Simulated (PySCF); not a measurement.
Here is a job for PySCF.
```python
from pyscf import gto, scf, cc

mol = gto.Mole()
mol.atom = '''
    C     0.046773    0.704712   -0.204543
    C     1.515152    0.668228   -0.062843
    Cl   -0.860444   -0.685773    0.147169
    H    -0.450456    1.441492   -0.808442
    H     1.902369    1.683393    0.001158
    H     1.804676    0.114343    0.829105
    H     1.999405    0.181265   -0.919381
'''
mol.basis = '3-21g'
mol.charge = 0
mol.spin = 1
mol.verbose = 4
mol.build()

mf = scf.UHF(mol)
mf.kernel()

mycc = cc.CCSD(mf, frozen=8)
mycc.kernel()
print('E(CCSD) = %.10f' % mycc.e_tot)
```

Question: What is the computed SCF-reference Mulliken (on the basis functions themselves) charges in atom order (PySCF with CCSD/3-21G)?

Answer: C1 -0.42, C2 -0.62, Cl3 0.08, H4 0.27, H5 0.23, H6 0.24, H7 0.23

Question: Predict the nuclear repulsion energy from CCSD/3-21G.

Answer: 95.6931 Eh

Question: What SCF-reference HOMO energy does CCSD/3-21G give?

Answer: -9.51 eV

Question: Give the coupled-cluster correlation energy (without the perturbative part) at the level CCSD/3-21G, with the eight lowest orbitals frozen as in the input: the seven core orbitals and also one valence orbital, whose correlation is therefore missing.

Answer: -0.2130 Eh

These values belong to the state on which the SCF converged, which isn't shown to be the lowest.
